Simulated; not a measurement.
Question: All-electron atom: Bk87+ in [Ne]. Calculated with a radial shooting solver on a logarithmic mesh with Libxc functionals: scalar-relativistic Kohn-Sham, r2SCAN, spin-polarised, spherical densities, finite nucleus; meta-GGA in the generalised Kohn-Sham scheme; Fermi nuclear charge, rms radius 5.82 fm (estimated from 0.836 A^(1/3) + 0.57 fm). Some entries of the table are withheld. Estimate them.

orbital,occ.,eigenvalue (hartree),<1/r> (bohr^-1)
1s,2,(1),(2)
2s,2,(3),(4)
2p,6,(5),(6)

Answer: 
(1) 1s eigenvalue (hartree): -5203.645
(2) 1s <1/r> (bohr^-1): 135.4
(3) 2s eigenvalue (hartree): -1254.936
(4) 2s <1/r> (bohr^-1): 32.39
(5) 2p eigenvalue (hartree): -1083.852
(6) 2p <1/r> (bohr^-1): 26.24

Timing: the calculation behind this took 0.06 s of wall time on one thread (processor not recorded).
